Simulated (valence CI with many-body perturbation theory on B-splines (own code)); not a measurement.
# E1 transitions of Th76+

Method: configuration interaction combined with many-body perturbation theory (CI+MBPT): four valence electrons over a frozen Dirac-Fock core [Ne], radial functions for each j: 11 s, 11 p, 9 d, 7 f, 5 g, 2 h, 1 i, with the one-electron correlation potential Σ1, the two-electron term Σ2, the three-electron term Σ3, Breit, model QED; selected CI, second order for the rest (own B-spline code, finite nucleus).

No measured spectrum was set against this ion. As an estimate, large intervals hold to a few tenths of a per cent, small ones and those within an open d or f shell to about a per cent.

Lines 1 to 50 of 275 in falling wavelength, among levels below 22057 × 10³ cm⁻¹, chosen from the strongest by gf and those to the six lowest levels. Wavelengths and rates use the calculated energies. Electric multipoles are in the length gauge, E1 and E2 with the static RPA response of the core. Weak lines are less certain than strong ones. Lines between different terms over intervals too small for the method are left out, as are lines whose strength nearly cancels. The highest levels of a list are the least certain.

Levels are named by their leading jj configuration (3d3/2^4 stands for four electrons in 3d with j = 3/2), which in mixed levels can hold well under half, so a name can repeat and another be missing. Letters in brackets count levels of one name in rising energy.

```tsv
λ vac (nm)	Upper	Lower	A (s⁻¹)	log gf	Branch %
7.277	(3s 3p1/2 3d3/2^2) J=3	(3s^2 3d3/2^2) J=2	9.09e+09	-1.30	0.1
6.573	(3s 3p1/2^2 3d3/2) J=2	(3s^2 3p1/2 3d3/2) J=1	1.22e+10	-1.40	12.8
6.307	(3s 3p1/2 3p3/2 3d3/2) J=4	(3s^2 3p3/2 3d3/2) J=3	1.78e+10	-1.02	22.7
6.118	(3p1/2^2 3p3/2 3d3/2) J=3	(3s 3p1/2 3p3/2 3d3/2) J=2 [d]	1.30e+10	-1.29	0.4
5.853	(3s 3p1/2 3p3/2 3d5/2) J=4 [b]	(3s^2 3p3/2 3d5/2) J=3	1.17e+10	-1.27	0.8
5.592	(3s 3p1/2 3d3/2^2) J=2 [c]	(3s^2 3d3/2^2) J=2	2.01e+10	-1.33	0.1
5.562	(3s 3p1/2 3p3/2 3d5/2) J=5	(3s^2 3p3/2 3d5/2) J=4	3.63e+10	-0.73	99.4
5.530	(3s 3p1/2^2 3p3/2) J=2	(3s^2 3p1/2 3p3/2) J=2	2.25e+10	-1.29	44.0
5.521	(3s 3p1/2 3p3/2 3d3/2) J=1 [c]	(3s^2 3p3/2 3d3/2) J=1	2.43e+10	-1.48	0.1
5.517	(3s 3p1/2 3p3/2^2) J=3	(3s^2 3p3/2^2) J=2	2.70e+10	-1.06	1.3
5.498	(3s 3p1/2 3p3/2 3d3/2) J=2 [c]	(3s^2 3p3/2 3d3/2) J=1	1.28e+10	-1.54	0.1
5.423	(3s 3p1/2 3p3/2 3d5/2) J=4 [c]	(3s^2 3p3/2 3d5/2) J=3	2.47e+10	-1.01	0.4
5.408	(3s 3p1/2 3p3/2 3d3/2) J=3 [a]	(3s 3p1/2 3p3/2^2) J=2 [b]	9.73e+09	-1.52	2.4
5.341	(3s 3p1/2 3p3/2 3d5/2) J=3 [b]	(3s^2 3p3/2 3d5/2) J=2	3.33e+10	-1.00	1.5
5.326	(3s 3p1/2^2 3d5/2) J=3	(3s^2 3p1/2 3d5/2) J=3	3.06e+10	-1.04	4.3
5.309	(3s 3p1/2 3p3/2 3d5/2) J=1 [c]	(3s^2 3p3/2 3d5/2) J=1	3.46e+10	-1.36	1.2
5.291	(3s 3p1/2 3p3/2 3d5/2) J=2 [c]	(3s^2 3p3/2 3d5/2) J=1	2.26e+10	-1.32	0.5
5.291	(3s 3p1/2 3p3/2 3d3/2) J=3 [c]	(3s^2 3p3/2 3d3/2) J=3	3.75e+10	-0.96	0.3
5.290	(3p1/2^2 3p3/2 3d3/2) J=0	(3s 3p1/2 3p3/2 3d3/2) J=1 [b]	6.93e+10	-1.54	2.7
5.265	(3s 3p1/2^2 3p3/2) J=2	(3s^2 3p1/2 3p3/2) J=1	2.86e+10	-1.23	56.0
5.264	(3s 3p1/2^2 3d5/2) J=3	(3s^2 3p1/2 3d5/2) J=2	4.89e+10	-0.85	6.8
5.227	(3p1/2^2 3p3/2 3d3/2) J=3	(3s 3p1/2 3p3/2 3d3/2) J=3 [c]	3.17e+10	-1.04	1.0
5.218	(3p1/2^2 3p3/2 3d3/2) J=1	(3s 3p1/2 3p3/2 3d3/2) J=1 [c]	3.82e+10	-1.33	0.8
5.135	(3s 3p1/2^2 3d3/2) J=1	(3s^2 3p1/2 3d3/2) J=2	6.16e+10	-1.14	62.7
5.125	(3s 3p1/2 3p3/2 3d5/2) J=2 [b]	(3s^2 3p3/2 3d5/2) J=2	3.17e+10	-1.20	0.9
5.119	(3p1/2^2 3p3/2^2) J=2	(3s 3p1/2 3p3/2^2) J=1 [a]	2.22e+10	-1.36	0.4
5.057	(3p1/2^2 3p3/2^2) J=2	(3s 3p1/2 3p3/2^2) J=2 [b]	2.96e+10	-1.25	0.5
5.015	(3s 3p1/2 3p3/2 3d5/2) J=2 [d]	(3s^2 3p3/2 3d5/2) J=1	2.80e+10	-1.28	0.2
4.990	(3s 3p1/2 3d3/2^2) J=2 [b]	(3s 3p1/2 3p3/2 3d3/2) J=3 [b]	2.21e+10	-1.38	0.4
4.986	(3s 3p1/2 3p3/2 3d5/2) J=2 [c]	(3s^2 3p3/2 3d5/2) J=3	3.15e+10	-1.23	0.8
4.983	(3s 3p1/2 3p3/2 3d5/2) J=3 [d]	(3s^2 3p3/2 3d5/2) J=3	3.92e+10	-0.99	0.4
4.938	(3s 3p1/2 3p3/2 3d5/2) J=4 [b]	(3s^2 3p3/2 3d5/2) J=4	1.66e+10	-1.26	1.2
4.938	(3s 3p1/2^2 3d5/2) J=2	(3s^2 3p1/2 3d5/2) J=3	6.88e+10	-0.90	8.9
4.932	(3s 3p1/2^2 3d3/2) J=2	(3s^2 3p1/2 3d3/2) J=2	4.97e+10	-1.04	51.9
4.885	(3s 3p1/2 3p3/2^2) J=2 [b]	(3s^2 3p3/2^2) J=2	4.48e+10	-1.10	0.7
4.885	(3s 3p1/2^2 3d5/2) J=2	(3s^2 3p1/2 3d5/2) J=2	1.75e+10	-1.50	2.3
4.853	(3s 3p1/2^2 3p3/2) J=1	(3s^2 3p1/2 3p3/2) J=2	7.08e+10	-1.13	2.2
4.852	(3s 3p1/2 3d3/2^2) J=3	(3s 3p1/2 3p3/2 3d3/2) J=2 [c]	1.43e+10	-1.45	0.1
4.829	(3s 3p1/2 3p3/2^2) J=1 [a]	(3s^2 3p3/2^2) J=2	3.66e+10	-1.42	0.7
4.828	(3s 3p1/2^2 3d3/2) J=1	(3s 3p1/2^2 3p3/2) J=1	2.55e+10	-1.57	25.9
4.804	(3s 3p1/2 3d3/2^2) J=3	(3s 3p1/2 3p3/2 3d3/2) J=3 [c]	2.04e+10	-1.31	0.2
4.780	(3s 3p1/2 3d3/2^2) J=2 [b]	(3s 3p1/2 3p3/2 3d3/2) J=2 [b]	4.20e+10	-1.14	0.7
4.779	(3s 3p1/2 3p3/2 3d3/2) J=1 [d]	(3s^2 3p3/2 3d3/2) J=2	3.37e+10	-1.46	0.1
4.762	(3p1/2^2 3p3/2 3d3/2) J=1	(3s 3p1/2 3p3/2 3d3/2) J=2 [b]	3.10e+10	-1.50	0.7
4.740	(3s 3p1/2 3p3/2 3d5/2) J=2 [d]	(3s^2 3p3/2 3d5/2) J=3	2.36e+10	-1.40	0.1
4.735	(3p1/2^2 3p3/2^2) J=0	(3s 3p1/2 3p3/2^2) J=1 [a]	1.37e+11	-1.34	2.0
4.723	(3s 3p1/2 3d3/2^2) J=1 [a]	(3s 3p1/2 3p3/2 3d3/2) J=2 [d]	3.41e+10	-1.47	0.2
4.696	(3p1/2^2 3p3/2 3d3/2) J=1	(3p1/2^2 3p3/2^2) J=0	3.22e+10	-1.50	0.7
4.690	(3s 3p1/2 3p3/2 3d5/2) J=3 [c]	(3s^2 3p3/2 3d5/2) J=4	5.55e+10	-0.89	0.6
4.653	(3s 3p1/2 3p3/2 3d3/2) J=2 [a]	(3s 3p1/2 3p3/2^2) J=2 [a]	1.92e+10	-1.51	2.3
```

Time and hardware: the calculation behind this took 3.4 min on one thread of Arm Neoverse V1. The host was shared with other jobs.
